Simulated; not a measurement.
Ideal-gas functions of `N=C(F)O[AsH2]` at 298.15 K and 1 bar, from a frequency run at PBE0-D4/def2-TZVP.

Molar mass 138.96 g/mol, point group C1 (symmetry number 1), electronic degeneracy 1, moments of inertia 48.146, 302.117, 345.604 u Å². Harmonic wavenumbers (cm⁻¹, unscaled): 122, 165, 201, 379, 572, 731, 756, 793, 810, 818, 998, 1025, 1093, 1390, 1782, 2196, 2215, 3592.

Use S(trans) = R[1.5 ln M + 2.5 ln T − 1.1517]; rotational temperatures θ = 24.2544 K / I; S(rot) = R[ln(√π/σ · √(T³/θAθBθC)) + 1.5]; for each mode x = 1.438777 ν̃/T, S = R[x/(eˣ − 1) − ln(1 − e⁻ˣ)] and H = RT x/(eˣ − 1); 1 cm⁻¹ = 0.0119627 kJ/mol; R = 8.31446 J/(mol·K).

Problem. By hand: the entropy, in J/(mol·K).

Solution. Translation 170.4. Rotation: θ = 0.5038, 0.0803, 0.0702 K, giving 112.7. Vibration, mode by mode: 12.84, 10.43, 8.89, 4.36, 2.09, 1.14, 1.03, 0.89, 0.83, 0.81, 0.39, 0.35, 0.27, 0.08, 0.01, 0.00, 0.00, 0.00, in all 44.4. Electronic 0.0. Sum 327.5 J/(mol·K).

Problem. By hand: H − E and G − E in kJ/mol, counted from the electronic energy.

Solution. Zero-point energy ½ × 19638 × 0.0119627 = 117.5; thermal vibration 7.6; translation, rotation and pV give 4 RT = 9.9. H − E = 135.0 kJ/mol, and G − E = 135.0 − 298.15 × 327.5/1000 = 37.4 kJ/mol.

Vibration gives 14 % of the entropy, 12.8 J/(mol·K) of it from the mode under 150 cm⁻¹: soft modes count most, and the harmonic formula is weakest for them. The sum counts one conformer and one mirror image; others add a mixing term.

Wall-clock times of runs on this molecule (8 atoms): PBE0-D4/def2-TZVP relaxation, 24 s; PBE0-D4/def2-TZVP vibrational analysis, 89 s. They ran on 4 threads of AMD EPYC 7B13. The hosts were shared, so the times are rough. The program was a development build.
